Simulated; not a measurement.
Reactions of BCl$_{2}$GeH$_{3}$ (`Cl[B](Cl)[GeH3]`).

Calculated with an electronic-structure code (gas phase, PBE0-D4/def2-TZVP geometries, no zero-point term in ΔE). CCSD(T)/CBS is the MP2 limit (def2-TZVPP, def2-QZVPP) plus CCSD(T) − MP2 in def2-TZVPP, frozen cores. This one scheme is used for every species. DFT in def2-TZVPP. B3LYP here is the variant with VWN-RPA as its local correlation; programs differ in this. Elements past krypton have def2 core potentials. For Ge, Te outer-core shells are correlated without core-valence functions, which leaves a few kJ/mol of doubt a bond. Scalar relativity is left out up to krypton. Each species was taken in one conformer, which may not be the lowest.

| reaction | CCSD/CBS(def2) (kcal/mol) | B3LYP-D4 (kcal/mol) |
| --- | --- | --- |
| `Cl[B](Cl)[GeH3]` + `[GeH3][TeH]` → `[GeH3][Te][GeH3]` + `ClBCl` | -18.7 | -18.6 |
| `Cl[B](Cl)[GeH3]` + `N[SiH](O)F` → `O[SiH](F)[NH][GeH3]` + `ClBCl` | -3.8 | -3.7 |
| `Cl[B](Cl)[GeH3]` + `CNBF` → `C[N]([GeH3])BF` + `ClBCl` | -2.0 | -1.5 |
| `Cl[B](Cl)[GeH3]` + CH₄ → `CB(Cl)Cl` + GeH₄ | -3.3 | -3.3 |
| `Cl[B](Cl)[GeH3]` + CH₃SH → `CSB(Cl)Cl` + GeH₄ | -19.6 | -21.3 |
| `Cl[B](Cl)[GeH3]` + `NC1=C[SiH2]1` → `[GeH3][NH]C1=C[SiH2]1` + `ClBCl` | -4.4 | -4.2 |
| `Cl[B](Cl)[GeH3]` + `N[SiH](F)Cl` → `F[SiH](Cl)[NH][GeH3]` + `ClBCl` | -4.5 | -4.2 |
| `Cl[B](Cl)[GeH3]` + `C[SiH2]N` → `C[SiH2][NH][GeH3]` + `ClBCl` | -4.4 | -4.1 |

Problem. Give the CCSD(T)/CBS values in the same order. (Best estimate.)

Solution. Computed: -18.5, -3.4, -2.0, -2.7, -20.3, -4.2, -4.1, -4.0 kcal/mol.

Largest T1 diagnostic: 0.013, for `NC1=C[SiH2]1`.

Wall-clock times of runs on species here (4 to 13 atoms): PBE0-D4/def2-TZVPP single point (19 runs), 0.25 to 13 s each on 2 to 4 threads; PBE0-D4/def2-TZVP vibrational analysis (18 runs), 1.7 s to 4 min each on 2 to 4 threads, plus one NVIDIA H100 GPU for one of the runs. They ran on various AMD EPYC, Arm Neoverse and Intel Xeon processors (where recorded). Some hosts and some GPUs were shared with other jobs. The program was a development build.
